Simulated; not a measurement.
Values are calculated unless marked as measured or tabulated.
S4+, 12 electrons, occupied as [Ne] 3s2 (the NIST ground configuration). Code: a radial shooting solver on a logarithmic mesh with Libxc functionals. Model: non-relativistic Kohn-Sham, TPSS, spin-polarised, spherical densities, point nucleus; meta-GGA in the generalised Kohn-Sham scheme.

Local quantities along the radius. ELF = 1/(1 + alpha^2) is the electron localisation function; alpha = (tau - tau_W)/tau_unif compares the Pauli kinetic energy density with that of the uniform gas (summed over spins); s = |grad rho|/(2 (3 pi^2)^(1/3) rho^(4/3)) is the reduced gradient; 4 pi r^2 rho is in e/bohr.

r (bohr)    ELF      alpha       s  4 pi r^2 rho
0.003129  1.000   0.009313  0.3849        0.2984
0.003946  1.000   0.009647  0.3882        0.4624
0.005016  1.000    0.01010  0.3926        0.7221
0.006326  1.000    0.01069  0.3980         1.101
0.008042  1.000    0.01152  0.4052         1.685
0.01014   1.000    0.01262  0.4142         2.506
0.01289   1.000    0.01422  0.4262         3.708
0.01626   1.000    0.01648  0.4412         5.297
0.02067   1.000    0.02001  0.4616         7.438
0.02607   0.999    0.02539  0.4876         9.964
0.03314   0.999    0.03473  0.5232         12.87
0.04179   0.997    0.05099  0.5692         15.58
0.05312   0.993    0.08415  0.6326         17.67
0.067     0.977     0.1537  0.7123         18.36
0.08449   0.909     0.3171  0.8058         17.38
0.1074    0.653     0.7283  0.8800         15.01
0.1355    0.315      1.473  0.8217         12.66
0.1722    0.219      1.887  0.5430         11.88
0.2172    0.381      1.274  0.3136         13.47
0.2761    0.688     0.6732  0.3081         16.29
0.3482    0.838     0.4399  0.4265         17.53
0.4426    0.869     0.3877  0.6122         15.32
0.5582    0.802     0.4969  0.8776         10.47
0.7096    0.432      1.147   1.237         5.425
0.8948    0.099      3.019   1.229         2.709
1.138     0.216      1.903  0.7035         1.989
1.435     0.879     0.3704  0.8580         1.729
1.809     0.995    0.06828   1.544         1.076
2.3       1.000    0.01337   2.991        0.3786
2.9       1.000   0.002915   6.540       0.07503
3.687     1.000  0.0006273   18.61      0.006383
4.65      1.000  0.0001410   68.33     0.0002300

On this mesh the ELF has minima near r = 0.17, 1.0 bohr, which separate the shells, and maxima near 0.44 (0.87).

Cost: the calculation behind this needed 0.12 s of wall time on one thread (processor not recorded).
